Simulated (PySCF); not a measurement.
**Telling isomers of C₇H₉F apart by NMR**

PySCF 2.14 calculation with shielding tensors at PBE0/pcSseg-1 (GIAO) and GFN2-xTB geometry; no solvent, single conformer, one averaged value for each set of equivalent atoms, relativity neglected.

Referencing at the same level of theory: ¹H (31.72 ppm) and ¹³C (186.93 ppm) vs TMS. Splittings of carbon signals by F and P are missing where no couplings were computed. Where no couplings were computed, multiplicities follow the n + 1 count of equivalent neighbours, and m marks all less simple cases (inequivalent or close neighbours, rings, F or P nearby). Shifts are as computed. Against solution values, carbons near 30 ppm lie about +3 ppm off and those near 130 ppm about +5 ppm. Of 1211 compounds with measured shifts, 218 miss one by over three times the rms of a fit or turn the order of signals round; such compounds aren't used in these exercises.

(1) Tabulate the signals of `C#C/C(=C/F)CCC`, `C=C(C)[C@@H]1[C@H]2[C@@H](F)[C@@H]12` and their relative energies.

(2) What is the quickest way to tell C#C/C(=C/F)CCC from C=C(C)[C@@H]1[C@H]2[C@@H](F)[C@@H]12?

## Answers

(1) 
| SMILES | carbon types | δC | δH | E rel. (kcal/mol) |
| --- | --- | --- | --- | --- |
| C#C/C(=C/F)CCC | 2×C 2×CH 2×CH2 1×CH3 | 168.1, 114.0, 89.7, 83.4, 32.0, 23.2, 14.2 | 7.45 (m, 1H), 2.61 (s, 1H), 2.39 (t, 2H), 1.71 (m, 2H), 0.93 (t, 3H) | 0.0 |
| C=C(C)[C@@H]1[C@H]2[C@@H](F)[C@@H]12 | 1×C 4×CH 1×CH2 1×CH3 | 153.4, 113.0, 86.3, 37.4, 27.8, 24.9 | 5.18 (m, 1H), 5.15 (br s, 1H), 4.59 (br s, 1H), 2.36 (m, 1H), 2.19 (m, 2H), 2.08 (s, 3H) | 3.3 |

Energies are electronic energies at PBE0/pcSseg-1 on these geometries, without zero-point or thermal terms, each for the one conformer computed, which needn't be the lowest.

(2) Count the carbon signals: 7 against 6. The first has an alkene CH at 168.1 ppm, the second a terminal =CH2 carbon at 113.0 ppm. Their most deshielded carbons lie at 168.1 and 153.4 ppm. In the proton spectra the most deshielded non-exchanging signals are 7.45 (m, 1H) and 5.18 (m, 1H).

Of two timed runs behind this (PBE0/pcSseg-1 NMR shielding; inputs of 17 atoms), the shorter took 18 s of wall time and the longer 33 s, on one thread of Arm Neoverse V1 (where recorded). Some hosts were shared with other jobs.
